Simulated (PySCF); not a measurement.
**Simulated characterisation data**

Theoretical values (PySCF 2.14): PBE0/pcSseg-1 with gauge-including orbitals, structure optimised with GFN2-xTB. Relativity neglected, rapidly exchanging positions averaged, in vacuum, single conformer.

References, each an isolated molecule treated in the same way: 1H (31.72 ppm), 13C (186.93 ppm) vs TMS. Splittings of carbon signals by F and P are missing where no couplings were computed. Where no couplings were computed, multiplicities follow the n + 1 count of equivalent neighbours, and m marks all less simple cases (inequivalent or close neighbours, rings, F or P nearby). Shifts are as computed. Against solution values, carbons near 30 ppm lie about +3 ppm off and those near 130 ppm about +5 ppm. Of 1211 compounds with measured shifts, 218 miss one by over three times the rms of a fit or turn the order of signals round; such compounds aren't used in these exercises. OH and NH positions are gas-phase values without hydrogen bonding to other molecules.

Compound 1 (C7H9FN2). 1H NMR (400 MHz, computed): δ 7.45 (m, 1H), 7.41 (m, 1H), 6.61 (m, 1H), 6.28 (m, 1H), 4.20 (br s, 1H), 2.92 (br s, 1H), 2.64 (s, 3H). 13C{1H} NMR (computed): δ 174.0, 155.0, 136.6, 111.5, 110.0, 101.8, 40.4. Structure: `CNNc1cccc(F)c1`.

Compound 2 (C7H9FO2). 1H NMR (400 MHz, computed): δ 7.13 (m, 1H), 5.62 (m, 1H), 5.60 (m, 1H), 2.21 (s, 3H), 1.91 (m, 3H). 13C{1H} NMR (computed): δ 219.1 (C), 174.4 (C), 106.7 (CH), 96.4 (CH), 93.6 (CH), 23.3 (CH3), 17.7 (CH3). Structure: `CC=C=C[C@@H](F)OC(C)=O`.

Compound 3 (C8H10N2). 1H NMR (400 MHz, computed): δ 7.79 (m, 1H), 7.34 (m, 1H), 6.75 (m, 1H), 6.26 (m, 1H), 5.79 (m, 1H), 5.68 (m, 1H), 5.48 (m, 1H), 5.32 (m, 1H), 4.87 (d, 2H). 13C{1H} NMR (computed): δ 145.7, 142.5, 135.8, 129.6, 128.3, 123.7, 115.9, 59.7. Structure: `C=CCn1cc(C=C)cn1`.

Compound 4 (C9H6O3). 1H NMR (400 MHz, computed): δ 8.22 (d, 1H), 8.14 (s, 1H), 7.89 (d, 1H), 2.72 (s, 3H). 13C{1H} NMR (computed): δ 169.7, 169.3, 152.7, 140.6, 138.6, 135.1, 132.1, 132.0, 24.6. Structure: 4-methylphthalic anhydride.

Run times: 4 timed runs behind this (PBE0/pcSseg-1 NMR shielding; inputs of 18 to 20 atoms) needed 41 to 71 s of wall time each, on one thread of Intel Xeon Platinum 8259CL (where recorded). Some hosts were shared with other jobs.
